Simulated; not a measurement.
Reaction: H2BO (SMILES B[O], doublet) → H2BO (SMILES [BH]O, doublet)
Each species at its own B3LYP-D3(BJ)/def2-TZVP minimum: the reactant is C2v H2B–O, the product the planar cis conformer of HB–OH (Cs), not the trans one.

Total energies in hartree. Open shells are spin-unrestricted; no spin-orbit coupling. Cores are frozen in correlated methods. No relativity.

```csv
species,HF/cc-pVTZ,CCSD(T)/cc-pVTZ,HF/cc-pVQZ,CCSD(T)/cc-pVQZ,CCSDT(Q)/cc-pVTZ
"1: H2BO (SMILES B[O], doublet)",-100.73941,-101.07691,-100.74716,-101.10665,-101.07888
"2: H2BO (SMILES [BH]O, doublet)",-100.72714,-101.07275,-100.73513,-101.10352,-101.07366
```

Problem. Work out the isomerisation energy (0 K, harmonic B3LYP-D3(BJ) zero-point energies) in kcal/mol: take Hartree-Fock from cc-pVQZ, extrapolate the CCSD(T) correlation energy as X^-3 (X = 3, 4), and add CCSDT(Q) - CCSD(T) in cc-pVTZ. The further terms named in the bracket sum to +0.00332 hartree. 1 hartree = 627.51 kcal/mol.

Solution. 
Species 1: correlation (64·(-0.35949) - 27·(-0.33750))/37 = -0.37554; step -0.00197; E1 = -100.74716 + (-0.37554) + (-0.00197) = -101.12467
Species 2: correlation (64·(-0.36839) - 27·(-0.34561))/37 = -0.38501; step -0.00091; E2 = -100.73513 + (-0.38501) + (-0.00091) = -101.12105
-1·E1 +1·E2 +0.00332 = 0.00694 hartree = 4.4 kcal/mol.
